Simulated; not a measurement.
Ionisation ladder of silver, from Ag XLV to Ag XLVII. Each ion is in the ground configuration listed by NIST, and IE = E(next ion) - E(this ion), with E = 0 for the bare nucleus. Calculated with a radial shooting solver on a logarithmic mesh with Libxc functionals: scalar-relativistic Kohn-Sham, LDA (Slater exchange, VWN5 correlation), spin-polarised, spherical densities, finite nucleus; open shells are filled with parallel spins first (spin-orbit coupling, left out, can overturn this in heavy ions); Fermi nuclear charge, rms radius 4.5454 fm.

species,configuration,E (hartree),"IE, Delta-SCF (eV)",-e(HOMO) (eV),HOMO,<r> HOMO (bohr),"IE, NIST (eV)",kind,error (eV)
Ag XLV,[He] 2s1,-2510.65736,7272.9,7199.3,2s up,0.126,7271.3,theory,+1.6
Ag XLVI,[He],-2243.38337,30109,29813,1s,0.0309,30097.3,theory,+11.4
Ag XLVII,1s1,-1136.91001,30937,30639,1s up,0.0307,30965.8,theory,-28.9

Reference values: NIST Atomic Spectra Database (exp. = measured, semi-emp. = semi-empirical, theory = theoretical value adopted there). The ionisation energy per charge of the ion left behind rises most, in proportion, at Ag XLVI ([He]), from 161.62 to 654.54 eV.

Cost: 3 timed runs behind this took 0.02 to 0.03 s of wall time each, on one thread (processor not recorded).
